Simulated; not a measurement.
Ionisation ladder of dysprosium, from Dy to Dy21+. Each ion is in the ground configuration listed by NIST, and IE = E(next ion) - E(this ion). Calculated with a radial shooting solver on a logarithmic mesh with Libxc functionals: Dirac Kohn-Sham, PBE, spin-unpolarised, spherical densities, finite nucleus; open shells fill j = l - 1/2 first; Fermi nuclear charge, rms radius 5.2218 fm.

| species | configuration | IE, Delta-SCF (eV) | <r> HOMO (bohr) | IE, NIST (eV) | kind | error (eV) |
|---|---|---|---|---|---|---|
| Dy | [Xe] 4f10 6s2 | 6.235 | 0.896 | 5.939 | exp. | +0.296 |
| Dy+ | [Xe] 4f10 6s1 | 11.662 | 3.72 | 11.65 | semi-emp. | +0.015 |
| Dy2+ | [Xe] 4f10 | 25.061 | 0.878 | 22.89 | semi-emp. | +2.171 |
| Dy3+ | [Xe] 4f9 | 44.009 | 0.813 | 41.2 | semi-emp. | +2.779 |
| Dy4+ | [Xe] 4f8 | 74.978 | 0.767 | - |  | - |
| Dy5+ | [Kr] 4d10 4f8 5s2 5p5 | 90.067 | 0.756 | 93 | theory | -2.933 |
| Dy6+ | [Kr] 4d10 4f8 5s2 5p4 | 114.97 | 0.745 | 110 | theory | +5.0 |
| Dy7+ | [Kr] 4d10 4f9 5s2 5p2 | 112.32 | 0.757 | 127 | theory | -14.7 |
| Dy8+ | [Kr] 4d10 4f8 5s2 5p2 | 145.41 | 0.725 | 152 | theory | -6.6 |
| Dy9+ | [Kr] 4d10 4f8 5s2 5p1 | 162.92 | 0.715 | 170 | theory | -7.1 |
| Dy10+ | [Kr] 4d10 4f8 5s2 | 179.04 | 0.705 | 192 | theory | -13.0 |
| Dy11+ | [Kr] 4d10 4f7 5s2 | 208.11 | 0.681 | 224 | theory | -15.9 |
| Dy12+ | [Kr] 4d10 4f6 5s2 | 251.27 | 0.654 | 259 | theory | -7.7 |
| Dy13+ | [Kr] 4d10 4f6 5s1 | 261.10 | 0.647 | 279 | theory | -17.9 |
| Dy14+ | [Kr] 4d10 4f4 5s2 | 298.72 | 0.618 | 300 | theory | -1.3 |
| Dy15+ | [Kr] 4d10 4f5 | 321.97 | 0.622 | 332 | theory | -10.0 |
| Dy16+ | [Kr] 4d10 4f4 | 357.05 | 0.606 | 366 | theory | -8.9 |
| Dy17+ | [Kr] 4d10 4f3 | 393.45 | 0.591 | 399 | theory | -5.6 |
| Dy18+ | [Kr] 4d10 4f2 | 431.11 | 0.577 | 431 | theory | +0.1 |
| Dy19+ | [Kr] 4d10 4f1 | 470.01 | 0.564 | 465 | theory | +5.1 |
| Dy20+ | [Kr] 4d10 | 664.52 | 0.553 | 664 | theory | +0.5 |
| Dy21+ | [Kr] 4d9 | 704.84 | 0.547 | 702 | theory | +2.8 |

Reference values: NIST Atomic Spectra Database (exp. = measured, semi-emp. = semi-empirical, theory = theoretical value adopted there). Errors are taken from the NIST values before rounding. The ionisation energy per charge of the ion left behind rises most, in proportion, at Dy2+ ([Xe] 4f10), from 5.831 to 8.354 eV. Against the entries that are not theoretical the mean signed error is +5.3 % and the largest +9.5 %. Spin polarisation and multiplet splitting are left out, so open shells lie too high by an amount that depends on their filling. Where the value falls from one ion to the next, the NIST configurations are not the lowest of this model.

Beside tabulated values, note that spin-unpolarised runs miss the spin-polarisation part of the exchange energy of open shells. No tabulated value is given for the 4+ ions of Nd, Pm and Eu to Yb, where it belongs to another shell than the one emptied here.

Run times: 23 timed runs behind this took 0.11 to 4.3 s of wall time each (median 0.15 s), on one thread (processor not recorded).
